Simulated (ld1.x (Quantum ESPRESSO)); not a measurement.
## iron (Fe) RRKJ: all-electron and pseudo phase curves

ld1.x (Quantum ESPRESSO) 7.5 input, shortened:

```
&input
   title='Fe', zed=26., rel=1, dft='PBE', iswitch=3,
   config='[Ar] 3d6 4s2 4p0'
 /
 &inputp
   pseudotype=2, tm=.false., rho0=0.005, lloc=-1, rcloc=1.15,
   nlcc=.true., rcore=0.55
 /
3
3S  1  0   2.00   0.00  0.75  0.75  0.0
3P  2  1   6.00   0.00  1.00  1.00  0.0
3D  3  2   6.00   0.00  1.75  1.75  0.0
 &test
   configts(1)='3s2 3p6 3d6 4s2 4p0'
 /
```

Occupied shells without a wave of their own: 4s. They enter only through the test configuration that unscreens the potential, and ld1.x also counts them in the model core charge.

The phase is arctan(r·u′/u) with u = r·R(r), unwrapped; energies in Ry, scanned from -9 to 5 Ry. A pole is an energy at which the radial function vanishes at the test radius. The pseudo phase is shifted by a multiple of π to meet the all-electron one at the reference energy, and phase errors are pseudo minus all-electron; the curves can meet again beyond the range given. Levels narrower than the energy grid can be missing from the lists of poles.

| channel | radius (bohr) | reference energy (Ry) | poles, all-electron | poles, pseudo | unbroken range about the reference energy with phases within 0.05 rad | phase error 1 Ry above the reference energy (rad) |
| --- | --- | --- | --- | --- | --- | --- |
| s | 1.89 | -6.91 | -6.80 | -6.80 | the whole range | +0.000 |
| p | 1.89 | -4.41 | -4.22 | -4.22 | the whole range | -0.000 |
| d | 1.89 | -0.55 | -0.02 | -0.01 | below 1.8 | +0.013 |

ld1.x takes every shell without a wave as core, so the model core holds the 4s electrons as well and exchange and correlation see them twice. This cancels in the reference configuration, but the file is broken for other ones, and its errors say nothing about a proper core correction.

Phases in the p channel:

```
E (Ry)  all-electron  pseudo
 -9.00         1.379   1.379
 -8.76         1.375   1.375
 -8.52         1.371   1.371
 -8.28         1.368   1.368
 -8.04         1.363   1.363
 -7.80         1.359   1.359
 -7.56         1.354   1.354
 -7.32         1.348   1.348
 -7.08         1.342   1.342
 -6.84         1.335   1.335
 -6.60         1.327   1.327
 -6.36         1.318   1.318
 -6.12         1.306   1.306
 -5.88         1.292   1.292
 -5.64         1.273   1.273
 -5.40         1.245   1.244
 -5.16         1.197   1.197
 -4.92         1.094   1.094
 -4.68         0.662   0.661
 -4.44        -1.212  -1.213
 -4.20        -1.583  -1.583
 -3.96        -1.681  -1.681
 -3.72        -1.728  -1.728
 -3.48        -1.759  -1.759
 -3.24        -1.782  -1.782
 -3.00        -1.801  -1.801
 -2.76        -1.818  -1.819
 -2.52        -1.835  -1.835
 -2.28        -1.852  -1.852
 -2.04        -1.869  -1.869
 -1.80        -1.887  -1.888
 -1.56        -1.907  -1.908
 -1.32        -1.929  -1.929
 -1.08        -1.953  -1.954
 -0.84        -1.980  -1.982
 -0.60        -2.012  -2.014
 -0.36        -2.049  -2.051
 -0.12        -2.094  -2.097
  0.12        -2.147  -2.151
  0.36        -2.214  -2.220
  0.60        -2.298  -2.306
  0.84        -2.407  -2.418
  1.08        -2.548  -2.563
  1.32        -2.730  -2.752
  1.56        -2.959  -2.989
  1.80        -3.223  -3.257
  2.04        -3.490  -3.525
  2.28        -3.727  -3.760
  2.52        -3.920  -3.947
  2.76        -4.068  -4.091
  3.00        -4.183  -4.202
  3.24        -4.271  -4.287
  3.48        -4.341  -4.355
  3.72        -4.397  -4.410
  3.96        -4.443  -4.454
  4.20        -4.481  -4.492
  4.44        -4.514  -4.523
  4.68        -4.542  -4.551
  4.92        -4.566  -4.574
```

Time and hardware: the calculation behind this took 1.5 s of wall time on one thread (processor not recorded).
